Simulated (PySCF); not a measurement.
BH2F, SMILES BF. Heavy atoms are numbered as in [BH2:1][F:4]. Hydrogens are named by the atom that carries them.

Geometry optimised at PBE0-D3(BJ)/def2-TZVPD.

Computed with PBE0/def2-TZVPD run with PySCF.

ESP charges are fitted to the potential on shells at 1.4 to 2.0 van der Waals radii. Atomic charges (e), one atom of each kind:

| atom | ESP fit | meta-Löwdin |
|---|---|---|
| B1 (BH2) | 0.48 | 0.28 |
| H on B1 | -0.12 | -0.01 |
| F4 | -0.24 | -0.27 |
